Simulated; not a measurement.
The numbers below are computed, except where a source is named.
Mc I, configuration [Rn] 5f14 6d10 7s2 7p3 (a chosen configuration; the ground configuration is not known). Level of theory: scalar-relativistic Kohn-Sham, SCAN, spin-polarised, spherical densities, finite nucleus; open shells are filled with parallel spins first (spin-orbit coupling, left out, can overturn this in heavy ions); meta-GGA in the generalised Kohn-Sham scheme; Fermi nuclear charge, rms radius 6.1 fm (estimated from 0.836 A^(1/3) + 0.57 fm) (a radial shooting solver on a logarithmic mesh with Libxc functionals).

Normalised radial functions P(r) = r R(r), r in bohr:

```
   r/bohr * 6p up, o 7s up (the largest magnitude, 0.961, reaches the edge; | marks zero, & curves that meet)
0.0006014                             *o
0.0009719                             * o
 0.001571                             * o
 0.002538                             |*o
 0.004102                             | &
  0.00663                             |o *
  0.01071                            o|    *
  0.01731                          o  |      *
  0.02798                          o  |     *
  0.04522                            *|o
  0.07308                    *        |   o
   0.1181                           *o|
   0.1909                        o    |            *
   0.3084                      *      |      o
   0.4985                 *         o |
   0.8056                   o         |                          *
    1.302                             |             o           *
    2.104                             |    *                o
      3.4                             *        o
    5.495                             *o
     8.88                             &
```

6p up: eigenvalue -85.632 eV, 4 radial nodes at r = 0.0436, 0.123, 0.275, 0.585 bohr, <r> = 1.08 bohr, 90 % of the charge inside 1.53 bohr. 7s up: eigenvalue -18.848 eV, 6 radial nodes at r = 0.00942, 0.0422, 0.111, 0.238, 0.481, 1.02 bohr, <r> = 2.12 bohr, 90 % of the charge inside 3.09 bohr.

The calculation behind this took 0.65 s (wall time) on one thread of Intel Xeon Platinum 8488C. The host was shared, so the time is rough.
